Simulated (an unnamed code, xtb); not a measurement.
One start, two levels: [TiCl3(OSiH3)]+ (intended: bonds 3 Cl–Ti, 3 H–Si, 1 O–Si, 1 O–Ti), positions of Cl3 and O5 exchanged.

```xyz
9

Ti    -0.6053    -0.0592     1.3584
Cl    -2.5912     0.5175     1.8863
Cl    -0.3446    -0.1867    -0.3092
Cl    -0.1554    -1.8567     2.3977
O      0.6716     1.4133     2.2030
Si     0.5816     0.0059    -1.6352
H      0.8497     1.4510    -1.7327
H     -0.2056    -0.4959    -2.7691
H      1.7992    -0.7891    -1.3993
```
Charge +1, spin multiplicity 2.

With GFN2-xTB as run in xtb 6.7.1 the first stationary point (very flat minimum (lowest mode 5 cm⁻¹; its symmetry is not resolved)) lies 11.69 eV below the start; the SiH3 group moves from Cl3 back to O5 (the intended bonds are restored); point group C1.

Q: What does PBE0/def2-TZVP, unrestricted in the unnamed code give from the same start?

A: A different structure: the first stationary point (very flat minimum (lowest mode 14 cm⁻¹; its symmetry is not resolved)) lies 11.46 eV below the start; the SiH3 group stays on Cl3, where the exchange put it (against the intended bonds: lost O5–Si6; gained Cl3–Si6); point group Cs.
Bond lengths (Å): Ti1–Cl2 2.135, Ti1–Cl3 2.391, Ti1–Cl4 2.135, Ti1–O5 1.748, Cl3–Si6 2.208, Si6–H7 1.472, Si6–H8 1.471, Si6–H9 1.472; angles (°): Cl2–Ti1–Cl3 111.1, Cl2–Ti1–Cl4 119.0, Cl2–Ti1–O5 105.2, Cl3–Ti1–Cl4 111.1, Cl3–Ti1–O5 103.9, Cl4–Ti1–O5 105.2, Ti1–Cl3–Si6 108.9, Cl3–Si6–H7 102.7, Cl3–Si6–H8 99.7, Cl3–Si6–H9 102.8, H7–Si6–H8 116.2, H7–Si6–H9 115.6, H8–Si6–H9 116.2. The multiplicity was held at 2; other spin states were not compared, and one may lie lower.
GFN2-xTB: This xTB method has no spin polarisation; the multiplicity only sets the occupations.
PBE0: Another start of this set ends 1.23 eV lower at this level (bonds 3 Cl–Ti, 3 H–Si, 1 O–Si, 1 O–Ti; C1).
PBE0: <S²> = 0.77. Bonds are judged by distance (1.2 times the sum of covalent radii, 1.32 for bridging hydrogen, 1.5 where pieces are held stiffly; atoms across a flat four-ring of two O, N, S or halogen bridges, and doubly bridged s-block atoms, are not joined).
